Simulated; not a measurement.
Reactions of C₄H₇Br, SMILES `C=C(C)CBr`.

Program: an electronic-structure code. Geometries: PBE0-D4/def2-TZVP. ΔE: electronic, gas phase. CCSD(T)/CBS adds triple-zeta CCSD(T) − MP2 to the extrapolated MP2 energy (def2 sets, frozen cores). This one scheme is used for every species, atoms too. For atomizations the MP2-based limit and the directly extrapolated one differ by several kJ/mol either way, and by 10 to 25 for some Ge, Se and Sn compounds, so smaller differences from it don't rank the levels. Functionals use def2-TZVPP. Open shells (•) are unrestricted, without spin–orbit coupling. Spin–orbit coupling would lower the free atoms: a little for C; clearly for Br. def2 core potentials past Kr. Bonds to Br, Ga, I, Se, Sn are less sure, by a few kJ/mol each and by 10 to 20 or more in all where they break to atoms, as the def2 sets lack core-valence functions. Scalar relativity is left out up to krypton. One conformer a species, not always the lowest.

```csv
reaction,CCSD/CBS(def2) (kJ/mol),MP2/CBS(def2) (kJ/mol),PBE0-D4 (kJ/mol),CCSD(T)/CBS(def2) (kJ/mol)
`C=C(C)CBr` + H–F → `FCBr` + `C=CC`,73,90,66,77
`C=C(C)CBr` + HI → `C=C(C)I` + `CBr`,16,9,18,14
`C=C(C)CBr` + `[NH2][Ga]([SH])[Cl]` → `C[NH][Ga]([SH])[Cl]` + `C=CCBr`,57,64,58,58
`C=C(C)CBr` + HI → `BrCI` + `C=CC`,37,34,42,36
`C=C(C)CBr` → Br• + 4 C• + 7 H•,4645,4783,4756,4714
`C=C(C)CBr` + NH₃ → `C=C(N)CBr` + CH₄,5,4,-6,4
`C=C(C)CBr` + H₂ → `C=CCBr` + CH₄,-56,-45,-52,-51
`C=C(C)CBr` + `[OH][SnH2][SeH]` → `C[O][SnH2][SeH]` + `C=CCBr`,72,81,74,73
`C=C(C)CBr` + `CBF` → `C=C(C)B(C)F` + `CBr`,-39,-34,-41,-38
`C=C(C)CBr` + NH₃ → `C=C(C)CN` + HBr,27,35,25,29
```

Largest T1 diagnostic: 0.012, for `C[O][SnH2][SeH]`.

Wall times of runs on species here (2 to 14 atoms): PBE0-D4/def2-TZVPP single point (21 runs), 0.05 to 14 s each; PBE0-D4/def2-TZVP vibrational analysis (18 runs), 0.15 s to 7.6 min each. They ran on 2 to 4 threads of various AMD EPYC, Arm Neoverse and Intel Xeon processors (where recorded). Some hosts were shared, so the times are rough. The program was a development build.
